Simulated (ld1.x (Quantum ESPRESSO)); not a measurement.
# Pseudopotential generation for boron (B): TM, PW91, scalar-relativistic.

ld1.x (Quantum ESPRESSO) 7.5 input, shortened:

```
&input
   title='B', zed=5., rel=1, dft='PW91', iswitch=3,
   config='[He] 2s2 2p1 3d-2'
 /
 &inputp
   pseudotype=2, tm=.true., lloc=0,
   nlcc=.true., rcore=0.90
 /
3
2P  2  1   1.00   0.00  3.80  3.80  0.0
3D  3  2  -2.00   0.40  3.25  3.25  0.0
2S  1  0   2.00   0.00  1.35  1.35  0.0
 &test
   configts(1)='2s2 2p1'
 /
```

(1) Estimate the cutoffs (Ry, on a coarse ladder) from which the occupation-weighted sum of valence levels, in a spherical-Bessel basis at the reference potential, stays within 10 and 1 mRy of its value at 400 Ry.

(2) Does the potential have ghost states?

(3) Which valence shell sets the plane-wave cutoff?

(4) Tests: 2s2 2p0; 2s1 2p0; 2s2 2p0.5; 2s1 2p2; 2s1 2p1; 2s0 2p3; 2s2 2p1.3. Which has the largest error in its energy relative to the reference configuration, and how large is it?

## Answers

(1) 21 Ry and 55 Ry.

(2) No extra level below or beside the all-electron valence levels (p, d, s, f tested).

(3) 2s: its level needs 45 Ry to come within 1 mRy, against 10 Ry for 2p.

(4) 2s1 2p0, with +573 meV (all-electron minus pseudo) on +33.74 eV.

Cost: the run behind this took 0.95 s on one thread (processor not recorded).
